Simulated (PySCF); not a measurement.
PySCF input file for Ge(H)3(OAc) (C2H6GeO2), SMILES [O]([GeH3])C(=O)C, PBE/def2-TZVP. The structure is a stationary point at B3LYP-D3(BJ)/def2-SVP.

```python
import numpy as np
from pyscf import gto, scf, dft, lo
from pyscf.data import radii
from pyscf.prop.polarizability import rks as pol

mol = gto.M(
    atom='''
    Ge   -0.03347367    1.30077049    0.00000000
    O    -0.75072607   -0.40159163   -0.00000000
    C     0.15104595   -1.38934039    0.00000000
    C    -0.48033670   -2.75863957   -0.00000000
    O     1.34431571   -1.17471480   -0.00000000
    H     0.78367441    1.49696056   -1.28317396
    H    -1.31645183    2.14669783   -0.00000000
    H     0.78367442    1.49696056    1.28317395
    H     0.29810613   -3.53049911   -0.00000001
    H    -1.12540915   -2.86822213   -0.88517819
    H    -1.12540915   -2.86822213    0.88517820
    ''',
    basis='def2-TZVP',
    charge=0,
    spin=0,
    symmetry=True,
    max_memory=1600,
    verbose=4,
)
mf = dft.RKS(mol, xc='pbe').density_fit(auxbasis='def2-universal-jkfit')
mf.grids.level = 3
mf.conv_tol = 1e-10
mf.max_cycle = 100
mf.kernel()
mf.analyze()

# [left out here: the lines that compute and print the populations, bond orders and multipoles]
```

Output:

```
PySCF version 2.14.0

[INPUT] verbose = 4
[INPUT] num. atoms = 11
[INPUT] num. electrons = 66
[INPUT] charge = 0
[INPUT] spin (= nelec alpha-beta = 2S) = 0
[INPUT] symmetry True subgroup None
[INPUT] Mole.unit = angstrom
[INPUT] Symbol           X                Y                Z      unit          X                Y                Z       unit  Magmom
[INPUT]  1 Ge    -0.033473670000   1.300770490000   0.000000000000 AA   -0.063256068684   2.458099977016   0.000000000000 Bohr   0.0
[INPUT]  2 O     -0.750726070000  -0.401591630000   0.000000000000 AA   -1.418666666871  -0.758898194618   0.000000000000 Bohr   0.0
[INPUT]  3 C      0.151045950000  -1.389340390000   0.000000000000 AA    0.285435477725  -2.625472830896   0.000000000000 Bohr   0.0
[INPUT]  4 C     -0.480336700000  -2.758639570000   0.000000000000 AA   -0.907704810577  -5.213073263688   0.000000000000 Bohr   0.0
[INPUT]  5 O      1.344315710000  -1.174714800000   0.000000000000 AA    2.540388516850  -2.219889246473   0.000000000000 Bohr   0.0
[INPUT]  6 H      0.783674410000   1.496960560000  -1.283173960000 AA    1.480930005730   2.828845477676  -2.424847354574 Bohr   0.0
[INPUT]  7 H     -1.316451830000   2.146697830000   0.000000000000 AA   -2.487733414882   4.056670970898   0.000000000000 Bohr   0.0
[INPUT]  8 H      0.783674420000   1.496960560000   1.283173950000 AA    1.480930024627   2.828845477676   2.424847335676 Bohr   0.0
[INPUT]  9 H      0.298106130000  -3.530499110000  -0.000000010000 AA    0.563338941754  -6.671676400921  -0.000000018897 Bohr   0.0
[INPUT] 10 H     -1.125409150000  -2.868222130000  -0.885178190000 AA   -2.126715071580  -5.420154290117  -1.672744350538 Bohr   0.0
[INPUT] 11 H     -1.125409150000  -2.868222130000   0.885178200000 AA   -2.126715071580  -5.420154290117   1.672744369435 Bohr   0.0

nuclear repulsion = 354.642044049768
point group symmetry = Cs
symmetry origin: [ 2.86322158e-10  1.71793257e-09 -2.86322144e-10]
symmetry axis x: [ 1.00000000e+00 -2.65527646e-10 -4.34904128e-10]
symmetry axis y: [-2.65527646e-10 -1.00000000e+00  5.32107490e-11]
symmetry axis z: [4.34904128e-10 5.32106625e-11 1.00000000e+00]
num. orbitals of irrep A' = 138
num. orbitals of irrep A" = 70
number of shells = 84
number of NR pGTOs = 332
number of NR cGTOs = 208
basis = def2-TZVP
ecp = {}


******** <class 'pyscf.df.df_jk.DFSymAdaptedRKS'> ********
method = DFSymAdaptedRKS
initial guess = minao
damping factor = 0
level_shift factor = 0
DIIS = <class 'pyscf.scf.diis.CDIIS'>
diis_start_cycle = 1
diis_space = 8
diis_damp = 0
SCF conv_tol = 1e-10
SCF conv_tol_grad = None
SCF max_cycles = 100
direct_scf = False
XC library pyscf.dft.libxc version 7.1.2
    S. Lehtola, C. Steigemann, M. J. T. Oliveira, and M. A. L. Marques,  SoftwareX 7, 1–5 (2018)
XC functionals = pbe
    J. P. Perdew, K. Burke, and M. Ernzerhof,  Phys. Rev. Lett. 77, 3865 (1996)
    J. P. Perdew, K. Burke, and M. Ernzerhof,  Phys. Rev. Lett. 78, 1396 (1997)
    J. P. Perdew, K. Burke, and M. Ernzerhof,  Phys. Rev. Lett. 77, 3865 (1996)
    J. P. Perdew, K. Burke, and M. Ernzerhof,  Phys. Rev. Lett. 78, 1396 (1997)
radial grids:
    Treutler-Ahlrichs [JCP 102, 346 (1995); DOI:10.1063/1.469408] (M4) radial grids

becke partition: Becke, JCP 88, 2547 (1988); DOI:10.1063/1.454033
pruning grids: <function nwchem_prune>
grids dens level: 3
symmetrized grids: True
atomic radii adjust function: <function treutler_atomic_radii_adjust>
small_rho_cutoff = 0
Freeze 0 electrons in irreps []
    66 free electrons in irreps A' A"
Set gradient conv threshold to 1e-05
Initial guess from minao.
tot grids = 135888
init E= -2306.57852342344
HOMO (A") = -0.331837668777389  LUMO (A") = -0.090940632059147  gap/eV = 6.55514
cycle= 1 E= -2306.55696281977  delta_E= 0.0216  |g|= 1.38  |ddm|= 2.57
HOMO (A') = -0.0499902940644392  LUMO (A') = -0.0192413469098719  gap/eV = 0.83672
cycle= 2 E= -2305.05211456999  delta_E=  1.5  |g|= 3.01  |ddm|= 3.43
HOMO (A") = -0.275949771450944  LUMO (A") = -0.0662816479651536  gap/eV = 5.70536
cycle= 3 E= -2306.71854098357  delta_E= -1.67  |g|= 0.734  |ddm|= 3.19
HOMO (A') = -0.238737423022471  LUMO (A") = -0.040668560248303  gap/eV = 5.38973
cycle= 4 E= -2306.80512953651  delta_E= -0.0866  |g|= 0.292  |ddm|= 0.566
HOMO (A') = -0.225427440288321  LUMO (A') = -0.0264115603332234  gap/eV = 5.41550
cycle= 5 E= -2306.81371715555  delta_E= -0.00859  |g|= 0.199  |ddm|= 0.265
HOMO (A') = -0.230342728619675  LUMO (A") = -0.0324333295441628  gap/eV = 5.38539
cycle= 6 E= -2306.82061958848  delta_E= -0.0069  |g|= 0.0259  |ddm|= 0.12
HOMO (A') = -0.232070991742034  LUMO (A") = -0.0335694117152645  gap/eV = 5.40150
cycle= 7 E= -2306.82078189734  delta_E= -0.000162  |g|= 0.00957  |ddm|= 0.0277
HOMO (A') = -0.231848590999185  LUMO (A") = -0.0328338544769329  gap/eV = 5.41547
cycle= 8 E= -2306.82080123148  delta_E= -1.93e-05  |g|= 0.00248  |ddm|= 0.00667
HOMO (A') = -0.232292853941594  LUMO (A") = -0.0332711675347008  gap/eV = 5.41566
[...]
pop of  0 Ge 6dz^2        0.00039
pop of  0 Ge 6dxz         0.00031
pop of  0 Ge 6dx2-y2      0.00058
pop of  0 Ge 4f-3         0.00095
pop of  0 Ge 4f-2         0.00028
pop of  0 Ge 4f-1         0.00029
pop of  0 Ge 4f+0         0.00011
pop of  0 Ge 4f+1         0.00120
pop of  0 Ge 4f+2         0.00011
pop of  0 Ge 4f+3         0.00040
pop of  1 O 1s            1.99993
pop of  1 O 2s            1.66228
pop of  1 O 3s            0.00427
pop of  1 O 4s            0.00095
pop of  1 O 5s            0.00011
pop of  1 O 2px           1.68917
pop of  1 O 2py           1.39417
pop of  1 O 2pz           1.72959
pop of  1 O 3px           0.00375
pop of  1 O 3py           0.00349
pop of  1 O 3pz           0.00340
pop of  1 O 4px           0.00048
pop of  1 O 4py           0.00035
pop of  1 O 4pz           0.00026
pop of  1 O 3dxy          0.00352
pop of  1 O 3dyz          0.00010
pop of  1 O 3dz^2         0.00199
pop of  1 O 3dxz          0.00192
pop of  1 O 3dx2-y2       0.00142
pop of  1 O 4dxy          0.00022
pop of  1 O 4dyz          0.00005
pop of  1 O 4dz^2         0.00027
pop of  1 O 4dxz          0.00011
pop of  1 O 4dx2-y2       0.00017
pop of  1 O 4f-3          0.00014
pop of  1 O 4f-2          0.00003
pop of  1 O 4f-1          0.00014
pop of  1 O 4f+0          0.00012
pop of  1 O 4f+1          0.00010
pop of  1 O 4f+2          0.00004
pop of  1 O 4f+3          0.00026
pop of  2 C 1s            1.99986
pop of  2 C 2s            0.88087
pop of  2 C 3s            0.00797
pop of  2 C 4s            0.00112
pop of  2 C 5s            0.00026
pop of  2 C 2px           0.83197
pop of  2 C 2py           0.92171
pop of  2 C 2pz           0.81447
pop of  2 C 3px           0.01883
pop of  2 C 3py           0.00544
pop of  2 C 3pz           0.00276
pop of  2 C 4px           0.00138
pop of  2 C 4py           0.00121
pop of  2 C 4pz           0.00021
pop of  2 C 3dxy          0.00487
pop of  2 C 3dyz          0.00181
pop of  2 C 3dz^2         0.00155
pop of  2 C 3dxz          0.00520
pop of  2 C 3dx2-y2       0.00291
pop of  2 C 4dxy          0.00073
pop of  2 C 4dyz          0.00009
pop of  2 C 4dz^2         0.00008
pop of  2 C 4dxz          0.00009
pop of  2 C 4dx2-y2       0.00069
pop of  2 C 4f-3          0.00042
pop of  2 C 4f-2          0.00002
pop of  2 C 4f-1          0.00067
pop of  2 C 4f+0          0.00061
pop of  2 C 4f+1          0.00094
pop of  2 C 4f+2          0.00005
pop of  2 C 4f+3          0.00100
pop of  3 C 1s            1.99985
pop of  3 C 2s            1.04284
pop of  3 C 3s            0.00285
pop of  3 C 4s            0.00156
pop of  3 C 5s            0.00008
pop of  3 C 2px           1.13134
pop of  3 C 2py           1.05253
pop of  3 C 2pz           1.13942
pop of  3 C 3px           0.00421
pop of  3 C 3py           0.00421
pop of  3 C 3pz           0.00227
pop of  3 C 4px           0.00060
pop of  3 C 4py           0.00066
pop of  3 C 4pz           0.00015
pop of  3 C 3dxy          0.00157
pop of  3 C 3dyz          0.00013
pop of  3 C 3dz^2         0.00099
pop of  3 C 3dxz          0.00120
pop of  3 C 3dx2-y2       0.00134
pop of  3 C 4dxy          0.00044
pop of  3 C 4dyz          0.00013
pop of  3 C 4dz^2         0.00018
pop of  3 C 4dxz          0.00022
pop of  3 C 4dx2-y2       0.00039
pop of  3 C 4f-3          0.00028
pop of  3 C 4f-2          0.00004
pop of  3 C 4f-1          0.00005
pop of  3 C 4f+0          0.00002
pop of  3 C 4f+1          0.00128
pop of  3 C 4f+2          0.00007
pop of  3 C 4f+3          0.00071
pop of  4 O 1s            1.99993
pop of  4 O 2s            1.68794
pop of  4 O 3s            0.00900
pop of  4 O 4s            0.00047
pop of  4 O 5s            0.00007
pop of  4 O 2px           1.49420
pop of  4 O 2py           1.78616
pop of  4 O 2pz           1.43755
pop of  4 O 3px           0.00180
pop of  4 O 3py           0.00571
pop of  4 O 3pz           0.00177
pop of  4 O 4px           0.00020
pop of  4 O 4py           0.00026
pop of  4 O 4pz           0.00008
pop of  4 O 3dxy          0.00308
pop of  4 O 3dyz          0.00012
pop of  4 O 3dz^2         0.00225
pop of  4 O 3dxz          0.00302
pop of  4 O 3dx2-y2       0.00573
pop of  4 O 4dxy          0.00017
pop of  4 O 4dyz          0.00002
pop of  4 O 4dz^2         0.00020
pop of  4 O 4dxz          0.00008
pop of  4 O 4dx2-y2       0.00038
pop of  4 O 4f-3          0.00025
pop of  4 O 4f-2          0.00003
pop of  4 O 4f-1          0.00001
pop of  4 O 4f+0          0.00005
pop of  4 O 4f+1          0.00023
pop of  4 O 4f+2          0.00010
pop of  4 O 4f+3          0.00039
pop of  5 H 1s            1.02916
pop of  5 H 2s            0.00454
pop of  5 H 3s            0.00060
pop of  5 H 2px           0.00077
pop of  5 H 2py           0.00013
pop of  5 H 2pz           0.00168
pop of  6 H 1s            1.04147
pop of  6 H 2s            0.00406
pop of  6 H 3s            0.00054
pop of  6 H 2px           0.00176
pop of  6 H 2py           0.00072
pop of  6 H 2pz           0.00004
pop of  7 H 1s            1.02916
pop of  7 H 2s            0.00454
pop of  7 H 3s            0.00060
pop of  7 H 2px           0.00077
pop of  7 H 2py           0.00013
pop of  7 H 2pz           0.00168
pop of  8 H 1s            0.85096
pop of  8 H 2s            0.00498
pop of  8 H 3s            0.00271
pop of  8 H 2px           0.00038
pop of  8 H 2py           0.00033
pop of  8 H 2pz           0.00003
pop of  9 H 1s            0.84749
pop of  9 H 2s            0.00444
pop of  9 H 3s            0.00260
pop of  9 H 2px           0.00026
pop of  9 H 2py           0.00009
pop of  9 H 2pz           0.00039
pop of  10 H 1s           0.84749
pop of  10 H 2s           0.00444
pop of  10 H 3s           0.00260
pop of  10 H 2px          0.00026
pop of  10 H 2py          0.00009
pop of  10 H 2pz          0.00039
 [note: PySCF takes these on meta-Lowdin orbitals]
 ** Mulliken atomic charges  **
charge of    0Ge =      0.53768
charge of    1O =     -0.50278
charge of    2C =      0.49023
charge of    3C =     -0.39160
charge of    4O =     -0.44125
charge of    5H =     -0.03688
charge of    6H =     -0.04859
charge of    7H =     -0.03688
charge of    8H =      0.14062
charge of    9H =      0.14473
charge of   10H =      0.14473
Dipole moment(X, Y, Z, Debye): -1.52644,  0.34166,  0.00000
Mulliken charges [ 0.2499 -0.3143  0.2709 -0.3511 -0.3001  0.0171  0.003   0.0171  0.1386
  0.1345  0.1345] spin [0. 0. 0. 0. 0. 0. 0. 0. 0. 0. 0.]
lowdin charges [ 0.3807  0.0843 -0.5802 -0.2733  0.1229 -0.0493 -0.0553 -0.0493  0.1366
  0.1415  0.1415] spin [0. 0. 0. 0. 0. 0. 0. 0. 0. 0. 0.]
meta_lowdin charges [ 0.5377 -0.5028  0.4902 -0.3916 -0.4412 -0.0369 -0.0486 -0.0369  0.1406
  0.1447  0.1447] spin [0. 0. 0. 0. 0. 0. 0. 0. 0. 0. 0.]
IAO charges [ 0.6369 -0.5198  0.5008 -0.4796 -0.4476 -0.0661 -0.0788 -0.0661  0.1713
  0.1745  0.1745] spin [0. 0. 0. 0. 0. 0. 0. 0. 0. 0. 0.]
bond order Ge1-O2: Mayer 0.839, Wiberg (Lowdin) 1.146
bond order Ge1-C3: Mayer 0.028, Wiberg (Lowdin) 0.216
bond order O2-C3: Mayer 1.218, Wiberg (Lowdin) 1.797
bond order O2-C4: Mayer -0.020, Wiberg (Lowdin) 0.143
bond order C3-C4: Mayer 1.000, Wiberg (Lowdin) 1.262
bond order Ge1-O5: Mayer 0.103, Wiberg (Lowdin) 0.139
bond order O2-O5: Mayer 0.049, Wiberg (Lowdin) 0.212
bond order C3-O5: Mayer 1.998, Wiberg (Lowdin) 2.619
bond order C4-O5: Mayer -0.010, Wiberg (Lowdin) 0.169
bond order Ge1-H6: Mayer 0.922, Wiberg (Lowdin) 0.969
bond order Ge1-H7: Mayer 0.927, Wiberg (Lowdin) 0.968
bond order Ge1-H8: Mayer 0.922, Wiberg (Lowdin) 0.969
bond order C4-H9: Mayer 0.969, Wiberg (Lowdin) 0.896
bond order C4-H10: Mayer 0.942, Wiberg (Lowdin) 0.884
bond order C4-H11: Mayer 0.942, Wiberg (Lowdin) 0.884
dipole / D [-1.5264  0.3417  0.    ] traceless quadrupole (Buckingham) / D A [[-8.2719  5.0315 -0.    ]
 [ 5.0315  8.0299 -0.    ]
 [-0.     -0.      0.242 ]]
ESP charges [ 0.2957 -0.4309  0.8614 -0.7582 -0.5396 -0.0126 -0.0245 -0.0126  0.2055
  0.208   0.208 ]
Isotropic polarizability 62.8688956974
Polarizability anisotropy 23.2453728721
```

The calculation finished and met its thresholds.

Cost: around 2.0 core-minutes (rough).
